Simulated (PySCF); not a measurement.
# Telling isomers of C5H12FOPSi apart by NMR

[PySCF 2.14.0 with density-fitted response routines: PBE0/pcSseg-1 with gauge-including orbitals; GFN2-xTB geometry; no solvent; one conformer; averaged over atoms made equivalent by symmetry, fast rotation or ring inversion; relativity neglected]

Chemical shifts δ = σref − σ; ¹H (σ = 31.72 ppm), ¹³C (σ = 186.93 ppm) against TMS, all at this level. Splittings of carbon signals by F and P are missing where no couplings were computed. Where no couplings were computed, multiplicities follow the n + 1 count of equivalent neighbours, and m marks all less simple cases (inequivalent or close neighbours, rings, F or P nearby). Shifts are as computed. Against solution values, carbons near 30 ppm lie about +3 ppm off and those near 130 ppm about +5 ppm. Of 1313 compounds with measured shifts, 239 miss one by over three times the rms of a fit or turn the order of signals round; such compounds aren't used in these exercises.

(1) Tabulate the signals of `O=[P@@H]1CCC[C@@H](F)[C@@H]1[SiH3]`, `C[P@]1(=O)CC[Si@@H](F)CC1` and their relative energies.

(2) What is the quickest way to tell O=[P@@H]1CCC[C@@H](F)[C@@H]1[SiH3] from C[P@]1(=O)CC[Si@@H](F)CC1?

Results:

(1) 
```tsv
SMILES	carbon types	δC	δH	E rel. (kcal/mol)
O=[P@@H]1CCC[C@@H](F)[C@@H]1[SiH3]	2×CH 3×CH2	93.3, 40.8, 35.1, 32.7, 20.9	7.46 (m, 1H), 5.11 (m, 1H), 4.14 (m, 3H), 2.43 (m, 1H), 2.31 (m, 1H), 2.01 (m, 1H), 1.97 (m, 1H), 1.42 (m, 1H), 1.00 (m, 1H), 0.99 (m, 1H)	59.3
C[P@]1(=O)CC[Si@@H](F)CC1	4×CH2 1×CH3	28.2, 19.9, 9.0	5.16 (m, 1H), 2.01 (m, 2H), 1.98 (m, 2H), 1.27 (m, 2H), 1.17 (m, 3H), 1.15 (m, 2H)	0.0
```

Energies are electronic energies at PBE0/pcSseg-1 on these geometries, without zero-point or thermal terms, each for the one conformer computed, which needn't be the lowest.

(2) Count the carbon signals: 5 against 3. The first has an sp3 CH bonded to F at 93.3 ppm, the second a methyl carbon bonded to P (CH3) at 19.9 ppm. Their most deshielded carbons lie at 93.3 and 28.2 ppm. In the proton spectra the most deshielded non-exchanging signals are 7.46 (m, 1H) and 5.16 (m, 1H).

Timing: two timed runs behind this (PBE0/pcSseg-1 NMR shielding; inputs of 21 atoms) needed 2.3 min of wall time each, on one thread (processor not recorded).
